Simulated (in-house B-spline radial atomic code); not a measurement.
Ionisation energies along the 54-electron series, configuration [Kr] 4d10 4f8, as differences of self-consistent energies. NIST's values go from ground level to ground level; the uncertainty of those that are theory runs from under 0.1 % in few-electron ions to several per cent in heavy many-electron ones. Computed with an all-electron radial atomic-structure program (B-spline basis): non-relativistic Hartree-Fock, average of the configuration, point nuclei.

This level leaves out relativity, spin-orbit splitting included, which matters for heavy ions.

| ion | configuration after | ionisation energy (eV) | IE/(q+1)² (eV) | -ε less Coulomb ΔSCF (eV) | tabulated value (eV) | tabulated kind | computed minus tabulated (eV) |
| --- | --- | --- | --- | --- | --- | --- | --- |
| U38+ | [Kr] 4d10 4f7 | 1716.6 | 1.1286 | 3.3847 | 1670 | tabulated theory | 46.6 |
| Np39+ | [Kr] 4d10 4f7 | 1797.8 | 1.1236 | 3.3935 | 1740 | tabulated theory | 57.8 |
| Pu40+ | [Kr] 4d10 4f7 | ? | ? | ? | ? | tabulated theory | ? |
| Am41+ | [Kr] 4d10 4f7 | 1965.5 | 1.1142 | 3.4102 | 1900 | tabulated theory | 65.5 |
| Cm42+ | [Kr] 4d10 4f7 | ? | ? | ? | ? | tabulated theory | ? |
| Bk43+ | [Kr] 4d10 4f7 | 2140.1 | 1.1054 | 3.4259 | 2050 | tabulated theory | 90.1 |
| Cf44+ | [Kr] 4d10 4f7 | 2230.0 | 1.1012 | 3.4333 | 2130 | tabulated theory | 100.0 |
| Es45+ | [Kr] 4d10 4f7 | 2321.6 | 1.0972 | 3.4406 | 2220 | tabulated theory | 101.6 |

Fill in the row of Pu40+.

ionisation energy (eV): 1880.8; IE/(q+1)² (eV): 1.1189; -ε less Coulomb ΔSCF (eV): 3.402; tabulated value (eV): 1820; computed minus tabulated (eV): 60.8.

Fill in the row of Cm42+.

ionisation energy (eV): 2051.9; IE/(q+1)² (eV): 1.1097; -ε less Coulomb ΔSCF (eV): 3.4182; tabulated value (eV): 1980; computed minus tabulated (eV): 71.9.

Time and hardware: 16 timed runs behind this needed 0.05 to 0.18 s of wall time each (median 0.09 s), on one thread (processor not recorded).
